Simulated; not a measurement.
Reactions of `C[O][Al]([F])[Br]`.

Calculated with an electronic-structure code (gas phase, PBE0-D4/def2-TZVP geometries, no zero-point term in ΔE). CBS: MP2 limit from def2 TZ/QZ plus the TZ coupled-cluster correction, frozen cores. This one scheme is used for every species. Functionals use def2-TZVPP. For Br, Ga outer-core shells are correlated without core-valence functions, which leaves a few kJ/mol of doubt a bond. Scalar relativity is left out up to krypton. One conformer a species, not always the lowest.

```
                                                                                         reaction  HF/CBS(def2) (eV)  ωB97X-V (eV)  MP2/CBS(def2) (eV)  PBE-D4 (eV)  CCSD(T)/CBS(def2) (eV)
                   `C[O][Al]([F])[Br]` + `CN[SiH](Cl)OC` → `C[NH][Al]([F])[Br]` + `CO[SiH](Cl)OC`              -0.04         -0.02               -0.01        -0.01                   -0.02
                                          `C[O][Al]([F])[Br]` + CH₃OH → `C[O][Al]([F])[O]C` + HBr               0.37          0.36                0.41         0.39                    0.38
`C[O][Al]([F])[Br]` + `[NH2][Al]([F])[O][SiH3]` → `C[O][Al]([F])[O][SiH3]` + `[NH2][Al]([F])[Br]`               0.00          0.01                0.01         0.01                    0.01
                                                `C[O][Al]([F])[Br]` + H₂ → `[F][AlH][Br]` + CH₃OH               1.03          1.11                1.24         1.07                    1.15
                                            `C[O][Al]([F])[Br]` + HCl → `C[O][Al]([F])[Cl]` + HBr              -0.01         -0.01                0.02         0.00                    0.01
              `C[O][Al]([F])[Br]` + `[F][Ga]([F])[SH]` → `C[O][Al]([F])[SH]` + `[F][Ga]([F])[Br]`               0.15          0.18                0.24         0.18                    0.22
                               `C[O][Al]([F])[Br]` + `[SiH3]S` → `CS[SiH3]` + `[OH][Al]([F])[Br]`              -0.32         -0.43               -0.57        -0.49                   -0.50
                                            `C[O][Al]([F])[Br]` + H₂O → `C[O][Al]([OH])[F]` + HBr               0.27          0.25                0.33         0.29                    0.30
                                                 `C[O][Al]([F])[Br]` + H₂ → `C[O][AlH][Br]` + H–F               1.58          1.57                1.66         1.51                    1.59
                                           `C[O][Al]([F])[Br]` + H₂S → `C[O][Al]([SH])[Br]` + H–F               0.85          0.69                0.61         0.57                    0.64
```

Largest T1 diagnostic: 0.014, for `[F][Ga]([F])[SH]`.

Wall times of runs on species here (2 to 14 atoms): PBE-D4/def2-TZVPP single point (26 runs), 0.1 to 23 s each on 2 to 4 threads, plus one NVIDIA H100 GPU for 3 of the runs; wB97X-V/def2-TZVPP single point (26 runs), 0.15 to 20 s each on 2 to 4 threads, plus one NVIDIA H100 GPU for 3 of the runs; CCSD(T)/def2-TZVPP single point (26 runs), 0.1 s to 3 min each on 2 to 4 threads, plus one NVIDIA H100 GPU for 6 of the runs; PBE0-D4/def2-TZVP vibrational analysis (22 runs), 0.15 s to 4 min each on 2 to 4 threads. They ran on various AMD EPYC and Arm Neoverse processors (where recorded). Some hosts and some GPUs were shared with other jobs. The program was a development build.
